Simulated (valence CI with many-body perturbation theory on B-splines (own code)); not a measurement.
## E1 transitions of Fl98+

Level of theory: relativistic CI+MBPT: six valence electrons over a frozen Dirac-Fock core [Ne], radial functions for each j: 9 s, 9 p, 8 d, 6 f, 3 g, 1 h, with the one-electron correlation potential Σ1 (screened to all orders), the two-electron term Σ2, the three-electron term Σ3, Breit, model QED; selected single and double excitations, second order for the rest, scaled by the run's own slope (own B-spline code, finite nucleus).

No measured spectrum was set against this ion. As an estimate, large intervals hold to a few tenths of a per cent, small ones and those within an open d or f shell to about a per cent. Among the levels kept, up to 1800 cm⁻¹ of a level comes from second order outside the variational space, and about a tenth of that is noise between levels of different J, which matters for small intervals. The start configuration was taken from a lighter ion of the sequence.

Lines 151 to 194 of 194 in falling wavelength, among levels below 309.11 Ry, chosen from the strongest by gf and those to the six lowest levels. Wavelengths and rates use the calculated energies. Electric multipoles are in the length gauge with retardation, E1 and E2 with the static RPA response of the core. Weak lines are less certain than strong ones. Lines between different terms over intervals too small for the method are left out, as are lines whose strength nearly cancels. The highest levels of a list are the least certain.

Levels are named by their leading jj configuration (3d3/2^4 stands for four electrons in 3d with j = 3/2), which in mixed levels can hold well under half, so a name can repeat and another be missing. Letters in brackets count levels of one name in rising energy.

| λ vac (Å) | Upper | Lower | A (s⁻¹) | S (a.u.) with core polarisation | S without |
| --- | --- | --- | --- | --- | --- |
| 3.418 | (3s 3p1/2^2 3p3/2^2 3d3/2) J=3 [a] | (3s^2 3p1/2^2 3p3/2 3d3/2) J=2 | 3.29e+13 | 4.54e-03 | 4.59e-03 |
| 3.409 | (3s 3p1/2^2 3p3/2^3) J=2 | (3s^2 3p1/2^2 3p3/2^2) J=2 | 5.55e+13 | 5.43e-03 | 5.48e-03 |
| 3.406 | (3s 3p1/2^2 3p3/2^2 3d3/2) J=1 [b] | (3s^2 3p1/2^2 3p3/2 3d3/2) J=0 | 6.76e+11 | 3.95e-05 | 4.02e-05 |
| 3.405 | (3s 3p1/2^2 3p3/2^2 3d3/2) J=1 [b] | (3s^2 3p1/2^2 3p3/2 3d3/2) J=1 | 1.91e+12 | 1.12e-04 | 1.13e-04 |
| 3.399 | (3s^2 3p1/2 3p3/2 3d3/2^2) J=2 [a] | (3s^2 3p1/2^2 3p3/2 3d3/2) J=1 | 7.39e+12 | 7.17e-04 | 7.22e-04 |
| 3.398 | (3s^2 3p1/2 3p3/2 3d3/2^2) J=2 [a] | (3s^2 3p1/2^2 3p3/2 3d3/2) J=3 | 1.27e+12 | 1.23e-04 | 1.24e-04 |
| 3.395 | (3s^2 3p1/2 3p3/2^2 3d3/2) J=1 [b] | (3s^2 3p1/2^2 3p3/2^2) J=0 | 1.65e+13 | 9.56e-04 | 9.65e-04 |
| 3.389 | (3s 3p1/2^2 3p3/2^2 3d3/2) J=1 [b] | (3s^2 3p1/2^2 3p3/2 3d3/2) J=2 | 5.06e+13 | 2.92e-03 | 2.94e-03 |
| 3.388 | (3s^2 3p1/2 3p3/2^2 3d3/2) J=1 [a] | (3s^2 3p1/2^2 3p3/2^2) J=2 | 1.86e+13 | 1.07e-03 | 1.08e-03 |
| 3.388 | (3s 3p1/2^2 3p3/2^2 3d3/2) J=1 [c] | (3s^2 3p1/2^2 3p3/2 3d3/2) J=0 | 7.92e+12 | 4.56e-04 | 4.60e-04 |
| 3.387 | (3s 3p1/2^2 3p3/2^2 3d3/2) J=1 [c] | (3s^2 3p1/2^2 3p3/2 3d3/2) J=1 | 4.17e+12 | 2.40e-04 | 2.42e-04 |
| 3.386 | (3s 3p1/2^2 3p3/2^2 3d3/2) J=0 | (3s^2 3p1/2^2 3p3/2 3d3/2) J=1 | 5.82e+13 | 1.12e-03 | 1.12e-03 |
| 3.385 | (3s 3p1/2^2 3p3/2^2 3d3/2) J=3 [b] | (3s^2 3p1/2^2 3p3/2 3d3/2) J=3 | 4.33e+13 | 5.81e-03 | 5.86e-03 |
| 3.384 | (3s^2 3p1/2 3p3/2 3d3/2^2) J=2 [a] | (3s^2 3p1/2^2 3p3/2 3d3/2) J=2 | 1.40e+13 | 1.34e-03 | 1.35e-03 |
| 3.374 | (3s^2 3p1/2 3p3/2^2 3d3/2) J=2 [a] | (3s^2 3p1/2^2 3p3/2^2) J=2 | 5.35e+11 | 5.07e-05 | 5.11e-05 |
| 3.374 | (3s 3p1/2^2 3p3/2^2 3d3/2) J=2 [b] | (3s^2 3p1/2^2 3p3/2 3d3/2) J=1 | 1.86e+12 | 1.77e-04 | 1.79e-04 |
| 3.373 | (3s 3p1/2^2 3p3/2^2 3d3/2) J=2 [b] | (3s^2 3p1/2^2 3p3/2 3d3/2) J=3 | 5.79e+13 | 5.48e-03 | 5.53e-03 |
| 3.372 | (3s 3p1/2^2 3p3/2^2 3d3/2) J=1 [c] | (3s^2 3p1/2^2 3p3/2 3d3/2) J=2 | 1.08e+13 | 6.15e-04 | 6.21e-04 |
| 3.372 | (3s 3p1/2^2 3p3/2^2 3d3/2) J=3 [b] | (3s^2 3p1/2^2 3p3/2 3d3/2) J=2 | 2.21e+13 | 2.93e-03 | 2.96e-03 |
| 3.364 | (3s^2 3p1/2 3p3/2^2 3d3/2) J=3 [a] | (3s^2 3p1/2^2 3p3/2^2) J=2 | 2.42e+12 | 3.18e-04 | 3.22e-04 |
| 3.363 | (3s^2 3p1/2 3p3/2^2 3d3/2) J=1 [b] | (3s^2 3p1/2^2 3p3/2^2) J=2 | 2.28e+13 | 1.28e-03 | 1.29e-03 |
| 3.359 | (3s 3p1/2^2 3p3/2^2 3d3/2) J=2 [b] | (3s^2 3p1/2^2 3p3/2 3d3/2) J=2 | 8.71e+11 | 8.15e-05 | 8.24e-05 |
| 3.358 | (3s^2 3p1/2 3p3/2 3d3/2^2) J=4 | (3s^2 3p1/2^2 3p3/2 3d3/2) J=3 | 7.11e+13 | 1.20e-02 | 1.21e-02 |
| 3.357 | (3s^2 3p1/2 3p3/2 3d3/2^2) J=3 | (3s^2 3p1/2^2 3p3/2 3d3/2) J=3 | 2.84e+13 | 3.71e-03 | 3.75e-03 |
| 3.347 | (3s 3p1/2^2 3p3/2^2 3d3/2) J=1 [d] | (3s^2 3p1/2^2 3p3/2 3d3/2) J=0 | 1.21e+14 | 6.72e-03 | 6.79e-03 |
| 3.346 | (3s 3p1/2^2 3p3/2^2 3d3/2) J=1 [d] | (3s^2 3p1/2^2 3p3/2 3d3/2) J=1 | 1.04e+14 | 5.76e-03 | 5.82e-03 |
| 3.344 | (3s^2 3p1/2 3p3/2 3d3/2^2) J=3 | (3s^2 3p1/2^2 3p3/2 3d3/2) J=2 | 1.45e+14 | 1.88e-02 | 1.90e-02 |
| 3.340 | (3s 3p1/2^2 3p3/2^2 3d3/2) J=2 [c] | (3s^2 3p1/2^2 3p3/2 3d3/2) J=1 | 1.54e+14 | 1.42e-02 | 1.43e-02 |
| 3.339 | (3s 3p1/2^2 3p3/2^2 3d3/2) J=2 [c] | (3s^2 3p1/2^2 3p3/2 3d3/2) J=3 | 2.27e+12 | 2.09e-04 | 2.11e-04 |
| 3.331 | (3s 3p1/2^2 3p3/2^2 3d3/2) J=1 [d] | (3s^2 3p1/2^2 3p3/2 3d3/2) J=2 | 4.25e+12 | 2.33e-04 | 2.36e-04 |
| 3.330 | (3s^2 3p1/2 3p3/2^2 3d3/2) J=2 [b] | (3s^2 3p1/2^2 3p3/2^2) J=2 | 9.67e+12 | 8.81e-04 | 8.90e-04 |
| 3.325 | (3s 3p1/2^2 3p3/2^2 3d3/2) J=2 [c] | (3s^2 3p1/2^2 3p3/2 3d3/2) J=2 | 1.49e+14 | 1.36e-02 | 1.37e-02 |
| 3.307 | (3s^2 3p1/2 3p3/2^2 3d3/2) J=1 [c] | (3s^2 3p1/2^2 3p3/2^2) J=0 | 3.07e+13 | 1.65e-03 | 1.67e-03 |
| 3.304 | (3s^2 3p1/2 3p3/2^2 3d3/2) J=3 [b] | (3s^2 3p1/2^2 3p3/2^2) J=2 | 1.95e+14 | 2.43e-02 | 2.45e-02 |
| 3.294 | (3s^2 3p1/2 3p3/2 3d3/2^2) J=1 | (3s^2 3p1/2^2 3p3/2 3d3/2) J=0 | 9.50e+12 | 5.03e-04 | 5.09e-04 |
| 3.293 | (3s^2 3p1/2 3p3/2 3d3/2^2) J=1 | (3s^2 3p1/2^2 3p3/2 3d3/2) J=1 | 1.33e+14 | 7.04e-03 | 7.11e-03 |
| 3.290 | (3s^2 3p1/2 3p3/2 3d3/2^2) J=2 [b] | (3s^2 3p1/2^2 3p3/2 3d3/2) J=1 | 7.31e+13 | 6.42e-03 | 6.50e-03 |
| 3.289 | (3s^2 3p1/2 3p3/2 3d3/2^2) J=2 [b] | (3s^2 3p1/2^2 3p3/2 3d3/2) J=3 | 8.78e+11 | 7.70e-05 | 7.78e-05 |
| 3.288 | (3s^2 3p1/2 3p3/2^2 3d3/2) J=2 [c] | (3s^2 3p1/2^2 3p3/2^2) J=2 | 3.16e+14 | 2.77e-02 | 2.80e-02 |
| 3.286 | (3s^2 3p1/2 3p3/2^2 3d3/2) J=1 [d] | (3s^2 3p1/2^2 3p3/2^2) J=0 | 2.66e+14 | 1.40e-02 | 1.41e-02 |
| 3.279 | (3s^2 3p1/2 3p3/2 3d3/2^2) J=1 | (3s^2 3p1/2^2 3p3/2 3d3/2) J=2 | 9.18e+13 | 4.79e-03 | 4.84e-03 |
| 3.276 | (3s^2 3p1/2 3p3/2^2 3d3/2) J=1 [c] | (3s^2 3p1/2^2 3p3/2^2) J=2 | 2.33e+14 | 1.21e-02 | 1.23e-02 |
| 3.276 | (3s^2 3p1/2 3p3/2 3d3/2^2) J=2 [b] | (3s^2 3p1/2^2 3p3/2 3d3/2) J=2 | 2.13e+14 | 1.84e-02 | 1.86e-02 |
| 3.255 | (3s^2 3p1/2 3p3/2^2 3d3/2) J=1 [d] | (3s^2 3p1/2^2 3p3/2^2) J=2 | 2.36e+14 | 1.20e-02 | 1.22e-02 |

The run behind this took 6.6 min on one thread of Intel Xeon at 2.3 GHz. The host was shared, so the time is rough.
